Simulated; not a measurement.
No23+, configuration [Xe] 4f14 5d10 6s1 (the NIST ground configuration). Calculated with a radial shooting solver on a logarithmic mesh with Libxc functionals: Dirac Kohn-Sham, exchange-only PBE, spin-unpolarised, spherical densities, finite nucleus; Fermi nuclear charge, rms radius 5.9 fm (estimated from 0.836 A^(1/3) + 0.57 fm).

Unscreened Slater integrals over Kohn-Sham orbitals (eV). Large and small components are both included. Empty in this configuration: 6p1/2.

integral          value
F0(6s1/2,6s1/2)  25.308
F0(6s1/2,5d5/2)  28.836
G2(6s1/2,5d5/2)  5.2191
F0(6s1/2,5d3/2)  29.046
G2(6s1/2,5d3/2)  4.7196
F0(6s1/2,5p3/2)  29.394
G1(6s1/2,5p3/2)  3.5857
F0(6s1/2,6p1/2)  24.852
G1(6s1/2,6p1/2)  17.235
F0(5d5/2,5d5/2)  36.663
F2(5d5/2,5d5/2)  19.466
F4(5d5/2,5d5/2)  13.442
F0(5d5/2,5d3/2)  37.185
F2(5d5/2,5d3/2)  19.702
G2(5d5/2,5d3/2)  19.604
G4(5d5/2,5d3/2)  13.542
F0(5d5/2,5p3/2)  38.058
F2(5d5/2,5p3/2)  20.176
G1(5d5/2,5p3/2)  25.531
G3(5d5/2,5p3/2)  16.274
F0(5d5/2,6p1/2)  28.095
G3(5d5/2,6p1/2)  4.1993
F0(5d3/2,5d3/2)  37.743
F2(5d3/2,5d3/2)  20.006
F0(5d3/2,5p3/2)  38.666
F2(5d3/2,5p3/2)  20.574
G1(5d3/2,5p3/2)  26.123
G3(5d3/2,5p3/2)  16.685
F0(5d3/2,6p1/2)  28.292
G1(5d3/2,6p1/2)  4.0292
F0(5p3/2,5p3/2)  39.692
F2(5p3/2,5p3/2)  21.353
F0(5p3/2,6p1/2)  28.617
G2(5p3/2,6p1/2)  3.1585
F0(6p1/2,6p1/2)  24.430

The run behind this took 0.18 s (wall time) on one thread (processor not recorded).
